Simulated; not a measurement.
Species: Rh+. Configuration: [Kr] 4d(up 4, down 4) (spins set by hand, not the high-spin state). Calculated with a radial shooting solver on a logarithmic mesh with Libxc functionals: scalar-relativistic Kohn-Sham, r2SCAN, spin-polarised, spherical densities, finite nucleus; meta-GGA in the generalised Kohn-Sham scheme; Fermi nuclear charge, rms radius 4.4945 fm.

Radial electron density D(r) = 4 pi r^2 rho(r):

```
   r/bohr * D(r) (the largest magnitude, 71.6, reaches the edge; | marks zero)
 0.001277 |*
 0.001676 | *
 0.002182 |  *
 0.002864 |    *
 0.003759 |       *
 0.004895 |           *
 0.006425 |                *
 0.008434 |                       *
  0.01107 |                              *
  0.01441 |                                     *
  0.01892 |                                          *
  0.02483 |                                           *
  0.03234 |                                        *
  0.04245 |                                     *
  0.05572 |                                       *
  0.07313 |                                               *
  0.09523 |                                                      *
    0.125 |                                                  *
   0.1641 |                                       *
   0.2136 |                                   *
   0.2804 |                                          *
   0.3681 |                                       *
   0.4831 |                      *
   0.6291 |           *
   0.8257 |           *
    1.084 |          *
    1.411 |      *
    1.852 |  *
    2.431 |*
    3.192 *
    4.156 *
    5.455 *
```

D(r) has 4 maxima, at r = 0.0229, 0.102, 0.309, 0.931 bohr, and minima at 0.0456, 0.200, 0.709 bohr, inside which lie 2.02, 11.16, 29.03 electrons.

Cost: the calculation behind this took 0.19 s on one thread (processor not recorded).
